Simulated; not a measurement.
Spin states of [HfCl2(OSiH3)]+ ([SiH3][O][Hf+]([Cl])[Cl]). Each multiplicity (1, 3) was relaxed separately from this start (or a copy with other small noise):

```xyz
8

Hf     0.9526     0.0322     1.4500
Cl     0.3037    -0.7342     3.4749
Cl     1.3246     2.1803     1.8746
O     -0.3276    -0.1135     0.2049
Si    -0.5474    -0.3090    -1.4920
H     -0.0751     0.9673    -2.0507
H     -1.9733    -0.6016    -1.6539
H      0.3425    -1.4214    -1.8078
```

Charge 1. Energies are electronic, without zero-point terms. Only these multiplicities were tried. The multiplicity alone is fixed; the spatial state is the one that the search reached.

What spin state does PBE0/def2-TZVP with def2 ECPs (unrestricted) prefer here?

Singlet < triplet. The singlet lies lowest; the triplet follows 79.4 kcal/mol above it.

```tsv
state	ΔE (kcal/mol)	<S²>	point group	bonding	Hessian
singlet	0.0	0.00	Cs	Hf centre pyramidal, angles summing to 328° (bonds: 2 Cl–Hf, 1 Hf–O, 3 H–Si, 1 O–Si)	minimum
triplet	79.4	2.01	Cs	Hf centre trigonal planar (bonds: 2 Cl–Hf, 1 Hf–O, 3 H–Si, 1 O–Si)	minimum
```

- singlet: distances Hf1–Cl2 2.277 Å, Hf1–Cl3 2.277 Å, Hf1–O4 1.844 Å; angles at Hf1 109, 109, 110°.
- triplet: distances Hf1–Cl2 2.290 Å, Hf1–Cl3 2.293 Å, Hf1–O4 2.071 Å; angles at Hf1 119, 120, 122°.

Spin–orbit coupling is left out, which matters for heavy atoms.
